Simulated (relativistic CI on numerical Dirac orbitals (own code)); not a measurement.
## One change at a time: Mt³⁵⁺

Base calculation: Dirac-Coulomb-Breit CI, KLI orbitals optimised for each configuration, a model potential for QED, unscaled Slater integrals.

Configuration list (outside the closed core [Kr] 4d10 4f14): 5s²5p⁶5d⁶, 5s²5p⁶5d⁵5f, 5s²5p⁵5d⁷, 5s²5p⁴5d⁸, 5s²5p⁶5d⁵5g, 5s²5p⁶5d⁵6s, 5s5p⁶5d⁷, 5s²5p⁶5d⁴5f6s, 5s²5p⁶5d⁵6p, 5s²5p⁶5d⁴6s², 5p⁶5d⁸, 5s²5p⁶5d⁵6d, 5s²5p⁶5d⁵7s, 5s5p⁶5d⁶6s, 5s5p⁶5d⁵6s², 5p⁶5d⁷6s. Levels of other configurations are missing.

Variants: (1) configuration mixing switched off. Shifts of the energy above 5s²5p⁶5d⁶ ³F4, in cm⁻¹, for the lowest level and the first level of each name with at least 55 % of one term (blank where a level changes its place among those of its configuration and J or its character, or is not in the variant):

```tsv
Level	Base	Δ(1)
5s²5p⁶5d⁶ ³F4	0	0
5s²5p⁶5d⁶ ³P0	63991	+5962
5s²5p⁶5d⁶ ⁵D3	241871	-1394
5s²5p⁶5d⁶ ³G5	269262	-1965
5s²5p⁶5d⁶ ³H6	272518	-3311
5s²5p⁶5d⁶ ³P1	319405	+4514
5s²5p⁶5d⁶ ³F3	325971	+3923
5s²5p⁶5d⁶ ⁵D2	498479	-1527
5s²5p⁶5d⁶ ⁵D0	504182	-602
5s²5p⁶5d⁶ ³H5	530488	-2750
5s²5p⁶5d⁶ ¹I6	542418	-3681
5s²5p⁶5d⁶ ¹D2	638166	+7221
5s²5p⁶5d⁶ ¹S0	681667	+10655
5s²5p⁵5d⁷ ⁵G°6	1495385	-1499
```

At this charge energies of transitions that change n are usually good to better than 1 %, and those within a shell (Δn = 0) to a few per cent. Terms inside the open d or f shell come out 10 to 20 % too wide with unscaled integrals.

Ionisation energy from the two ground configurations alone: base 1194.64 eV. The NIST ASD value (theoretical) is 1195 eV.

LS names give the leading component of a level, which can be under half, so a name can repeat, a term be missing and a line seem to break the LS rules.

Of two timed runs behind this, the shorter needed 2.6 s of wall time and the longer 2.7 s, on one thread (processor not recorded).
